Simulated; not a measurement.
Reaction (ligand exchange at the Si–N bond): `CN([SiH2]F)[SiH](O)O` + `[OH][GeH3]` → `O[SiH](O)[O][GeH3]` + `CN[SiH2]F`

Isolated molecules relaxed with PBE0-D4/def2-TZVP; ΔE leaves out vibrations. CCSD(T)/CBS adds triple-zeta CCSD(T) − MP2 to the extrapolated MP2 energy (def2 sets, frozen cores). DFT in def2-TZVPP. For Ge outer-core shells are correlated without core-valence functions, which leaves a few kJ/mol of doubt a bond. Scalar relativity is left out up to krypton. Each species was taken in one conformer, which may not be the lowest.

```
             level  ΔE (kJ/mol)
            PBE-D4        -56.3
         r2SCAN-D4        -62.5
           PBE0-D4        -59.9
           ωB97X-V        -63.7
            B2PLYP        -70.1
   CCSD/def2-TZVPP        -67.3
CCSD(T)/def2-TZVPP        -63.6
     HF/def2-QZVPP        -87.4
```

(1) What does CCSD(T)/CBS give? (An estimate is asked.)

Largest T1 diagnostic among the species: 0.012.

Answers

(1) The calculation gave: -64.0 kJ/mol. The listed levels differ from it by 7.7, 1.5, 4.1, 0.3, -6.1, -3.3, 0.4, -23.4 kJ/mol.

The D4 term adds +9.1 kJ/mol with B3LYP and +5.1 kJ/mol with PBE0; it sums over pairs of atoms, weighted by their polarisabilities, and B3LYP, whose exchange is more repulsive, gets the larger term. In def2-TZVPP, CCSD(T) changes the Hartree–Fock value by +22.7 kJ/mol (the triples alone add +3.7 kJ/mol) and MP2 changes it by +23.7 kJ/mol.

B3LYP here is the variant with VWN-RPA as its local correlation; programs differ in this.

CCSD(T)/CBS has its own doubt, a few kJ/mol and more with outer-core shells, so smaller differences from it don't rank the levels.

Wall times of runs on species here (6 to 15 atoms): PBE-D4/def2-TZVPP single point (4 runs), 0.4 to 9.5 s each on 2 to 4 threads, plus one NVIDIA H100 GPU for one of the runs; PBE0-D4/def2-TZVP vibrational analysis (2 runs), 11 s to 3.2 min each on 2 to 4 threads. They ran on AMD EPYC 7R13 or Intel Xeon 6975P-C. The hosts and some GPUs were shared with other jobs. The program was a development build.
